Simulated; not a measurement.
`C[SiH2]CB(F)F` + `C=[CH][Al]([F])[SiH3]` → `C[SiH2][Al]([F])[SiH3]` + `C=CCB(F)F`  (redistribution)

Program: an electronic-structure code. Geometries: PBE0-D4/def2-TZVP. ΔE: electronic, gas phase. CCSD(T)/CBS adds triple-zeta CCSD(T) − MP2 to the extrapolated MP2 energy (def2 sets, frozen cores). Functionals use def2-TZVPP. B3LYP here is the variant with VWN-RPA as its local correlation; programs differ in this. One conformer a species, not always the lowest.

| level | ΔE (eV) |
| --- | --- |
| PBE0-D4 | 0.50 |
| B3LYP-D4 | 0.60 |
| ωB97X-V | 0.59 |
| ωB97M-V | 0.69 |
| B2PLYP | 0.62 |
| SCS-MP2/def2-TZVPP | 0.68 |
| HF/def2-QZVPP | 0.62 |
| MP2/CBS(def2) | 0.72 |

**Question.** What does CCSD(T)/CBS give? (Estimate.)

**Answer.** The program gave: +0.63 eV. The listed levels differ from it by -0.13, -0.03, -0.04, 0.06, -0.01, 0.05, -0.01, 0.09 eV.

Largest T1 diagnostic among the species: 0.013.

From PBE to PBE0 (25 % exact exchange), in def2-TZVPP and without D4, ΔE moves by +0.05 eV. The D4 term adds +0.04 eV with B3LYP and +0.02 eV with PBE0; it sums over pairs of atoms, weighted by their polarisabilities, and B3LYP, whose exchange is more repulsive, gets the larger term.

CCSD(T)/CBS has its own doubt, a few kJ/mol and more with outer-core shells, so smaller differences from it don't rank the levels.

Wall-clock times of runs on species here (11 to 13 atoms): PBE0-D4/def2-TZVPP single point (4 runs), 1.4 to 4.5 s each on 2 to 4 threads, plus one NVIDIA H100 GPU for one of the runs; PBE0-D4/def2-TZVP vibrational analysis, 80 s on 4 threads. They ran on various AMD EPYC, Arm Neoverse and Intel Xeon processors. The hosts and some GPUs were shared, so the times are rough. The program was a development build.
